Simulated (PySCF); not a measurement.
These are PBE-D3(BJ)/def2-TZVP // r2SCAN-D4/def2-TZVP (PySCF) values and carry that method's errors. Gas-phase values, no solvent. One relaxed conformer stands for a flexible species; it need not be the lowest. Excitations are Tamm–Dancoff values on a coarser integration grid. The basis has no diffuse functions, so Rydberg states are missing or too high.

Reference species (SMILES): `CNC#N` (neutral, multiplicity 1).

```
Item                   Result
-------------------  --------
HOMO                 -6.16 eV
S1 excitation (TDA)   5.66 eV
```

Changed species: `C(=N/[H])/N=C` (C–N–C–N torsion 67°).

**Question.** What does the change do to the HOMO and S1 excitation (TDA)?

**Answer.** the HOMO rises by 0.04 eV, to -6.12 eV; the S1 excitation (TDA) falls by 1.80 eV, to 3.86 eV.
